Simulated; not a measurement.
input.yaml

```yaml
crystal:
  periodic: [false, false, false]
  atoms:
    - { symbol: S, position_ang: [-0.4235, 0.2872, -2.0254] }
    - { symbol: C, position_ang: [0.0559, 0.474, -0.3095] }
    - { symbol: Si, position_ang: [0.6871, -1.1046, 0.3331] }
    - { symbol: As, position_ang: [-1.2653, -0.073, 0.9263] }
    - { symbol: H, position_ang: [-1.2227, 1.5119, -1.9821] }
    - { symbol: H, position_ang: [0.61, 1.4125, -0.0233] }
    - { symbol: H, position_ang: [1.7396, -0.9807, 1.4281] }
    - { symbol: H, position_ang: [0.5711, -2.2579, -0.5325] }
    - { symbol: H, position_ang: [-0.6637, 0.6843, 2.1681] }
basis:
  gaussian: { orbitals: def2-SVP }
hamiltonian:
  xc: b3lyp
  dispersion: d4
relax:
  f_tol: 0.02
  max_steps: 50
```

Launched with:

```bash
$ dft run input.yaml --threads 2 --pin off --max-ram 3072MiB --backend cpu --events-out ev --progress --plain --runs-dir out
```

Hardware: 2 threads of AMD EPYC 7B13 (Zen 3) (shared host).

**Question.** Roughly how long does this run take, and how much memory?

**Answer.** 22 s, with a peak of 0.28 GiB, for 7 ionic steps.
